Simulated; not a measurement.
Results of a calculation; reference values are marked as such.
Ra2+, configuration [Hg] 6p5 7p1 (not the ground configuration).

Level of theory: non-relativistic Kohn-Sham, PBE, spin-unpolarised, spherical densities, point nucleus; relativity is left out, which matters for an element this heavy (a radial shooting solver on a logarithmic mesh with Libxc functionals).

Energy parts (hartree):
part                       energy
total                 -23096.8959
kinetic                23092.0369
electron-nucleus      -54776.2591
Hartree                 8992.0052
exchange-correlation    -404.6790

Orbitals (lengths in bohr, moments of r in powers of bohr; r(max) is where P^2 peaks):
[
 {"orbital": "1s", "occ.": "2", "eigenvalue (hartree)": "-3365.478", "<1/r>": "87.44", "r(max)": "0.01141", "<r^4>": "3.923e-07"},
 {"orbital": "2s", "occ.": "2", "eigenvalue (hartree)": "-578.0109", "<1/r>": "20.69", "r(max)": "0.06183", "<r^4>": "0.00006189"},
 {"orbital": "2p", "occ.": "6", "eigenvalue (hartree)": "-558.2682", "<1/r>": "20.73", "r(max)": "0.04788", "<r^4>": "0.00003847"},
 {"orbital": "3s", "occ.": "2", "eigenvalue (hartree)": "-143.3237", "<1/r>": "8.109", "r(max)": "0.1676", "<r^4>": "0.002023"},
 {"orbital": "3p", "occ.": "6", "eigenvalue (hartree)": "-133.7726", "<1/r>": "8.070", "r(max)": "0.1572", "<r^4>": "0.001765"},
 {"orbital": "3d", "occ.": "10", "eigenvalue (hartree)": "-115.9370", "<1/r>": "8.016", "r(max)": "0.1228", "<r^4>": "0.001140"},
 {"orbital": "4s", "occ.": "2", "eigenvalue (hartree)": "-35.20261", "<1/r>": "3.633", "r(max)": "0.3681", "<r^4>": "0.04079"},
 {"orbital": "4p", "occ.": "6", "eigenvalue (hartree)": "-30.87791", "<1/r>": "3.553", "r(max)": "0.3653", "<r^4>": "0.04252"},
 {"orbital": "4d", "occ.": "10", "eigenvalue (hartree)": "-22.84380", "<1/r>": "3.393", "r(max)": "0.3539", "<r^4>": "0.04581"},
 {"orbital": "4f", "occ.": "14", "eigenvalue (hartree)": "-11.79829", "<1/r>": "3.132", "r(max)": "0.3044", "<r^4>": "0.05235"},
 {"orbital": "5s", "occ.": "2", "eigenvalue (hartree)": "-7.76916", "<1/r>": "1.640", "r(max)": "0.7724", "<r^4>": "0.7934"},
 {"orbital": "5p", "occ.": "6", "eigenvalue (hartree)": "-6.17257", "<1/r>": "1.547", "r(max)": "0.8012", "<r^4>": "0.9962"},
 {"orbital": "5d", "occ.": "10", "eigenvalue (hartree)": "-3.43774", "<1/r>": "1.334", "r(max)": "0.8778", "<r^4>": "1.838"},
 {"orbital": "6s", "occ.": "2", "eigenvalue (hartree)": "-1.62382", "<1/r>": "0.6964", "r(max)": "1.693", "<r^4>": "20.26"},
 {"orbital": "6p", "occ.": "5", "eigenvalue (hartree)": "-1.19091", "<1/r>": "0.6175", "r(max)": "1.865", "<r^4>": "32.93"},
 {"orbital": "7p", "occ.": "1", "eigenvalue (hartree)": "-0.38703", "<1/r>": "0.2599", "r(max)": "4.518", "<r^4>": "902.0"}
]

The highest occupied level is 7p at -10.532 eV. Summed over all electrons, <r^2> = 80.44 bohr^2, which gives a Langevin (diamagnetic) susceptibility term of -63.7 x 10^-6 cm^3/mol. Virial ratio -V/T = 2.00021. The electron density at the nucleus is 4.911e+05 e/bohr^3.

Time and hardware: the calculation behind this took 0.14 s on one thread (processor not recorded).
